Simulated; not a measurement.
Calculated with an electronic-structure code (gas phase, PBE0-D4/def2-TZVP geometries, no zero-point term in ΔE). CBS: MP2 limit from def2 TZ/QZ plus the TZ coupled-cluster correction, frozen cores. This one scheme is used for every species. For Sc outer-core shells are correlated without core-valence functions, which leaves a few kJ/mol of doubt a bond. Scalar relativity is left out up to krypton. Each species was taken in one conformer, which may not be the lowest.

Reaction (ligand exchange at the Si–C bond): `NC#C[SiH3]` + `[NH2][Sc]([OH])[OH]` → `[NH2][Sc]([OH])[O][SiH3]` + `C#CN`

```
                   species  CCSD(T)/CBS(def2) energy (Eh)
              `NC#C[SiH3]`                     -422.82576
     `[NH2][Sc]([OH])[OH]`                     -967.80997
`[NH2][Sc]([OH])[O][SiH3]`                    -1258.13339
                    `C#CN`                     -132.52893
```

**Question.** Work out ΔE.

**Answer.** ΔE = (-1258.13339) + (-132.52893) − (-422.82576) − (-967.80997) = -0.02659 Eh = -69.8 kJ/mol.

Largest T1 diagnostic among the species: 0.016.

From r2SCAN to r2SCAN0 (25 % exact exchange), in def2-TZVPP and without D4, ΔE moves by −3.5 kJ/mol. In def2-TZVPP, CCSD(T) changes the Hartree–Fock value by +14.9 kJ/mol (the triples alone add +2.9 kJ/mol) and MP2 changes it by +17.2 kJ/mol. Leaving LDA and LC-ωPBE aside and taking each functional with its dispersion term where it has one, the values, not all of them listed here, spread over 21.7 kJ/mol, from BHLYP-D4 to PBE-D4.

Wall times of runs on species here (6 to 11 atoms): PBE0-D4/def2-TZVPP single point (4 runs), 0.6 to 2.8 s each on 2 to 4 threads, plus one NVIDIA H100 GPU for one of the runs; PBE0-D4/def2-TZVP vibrational analysis (4 runs), 15 s to 2 min each on 2 to 4 threads, plus one NVIDIA H100 GPU for one of the runs. They ran on various AMD EPYC and Arm Neoverse processors (where recorded). Some hosts and some GPUs were shared, and the program was a development build.
